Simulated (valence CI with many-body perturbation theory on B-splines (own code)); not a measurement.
## Which ion has this spectrum?

A relativistic CI+MBPT calculation for an atom or ion with 13 electrons gives these levels (Ry):

| J | Parity | E | g |
| --- | --- | --- | --- |
| 1/2 | odd | 0.00 | 0.63 |
| 1/2 | even | 20.66 | 2.01 |
| 3/2 | odd | 119.31 | 1.31 |
| 3/2 | even | 136.39 | 1.58 |
| 5/2 | even | 138.45 | 1.31 |
| 3/2 | even | 140.05 | 0.96 |
| 1/2 | even | 141.73 | 1.29 |
| 3/2 | even | 145.32 | 0.84 |
| 3/2 | odd | 158.87 | 0.60 |
| 5/2 | odd | 161.10 | 0.99 |
| 3/2 | odd | 161.16 | 1.15 |
| 1/2 | odd | 164.26 | 0.41 |
| 3/2 | odd | 165.78 | 1.25 |
| 5/2 | even | 167.70 | 1.18 |

The energies are calculated, and their last digits are not significant.

**Question.** Which is it?
A. Es86+
B. Cf85+
C. Md88+
D. Fm87+

**Answer.** D. Fm87+, ground level (3s^2 3p1/2) J=1/2.

The run behind this took 96 s of wall time on one thread of Arm Neoverse V1. The host was shared with other jobs.
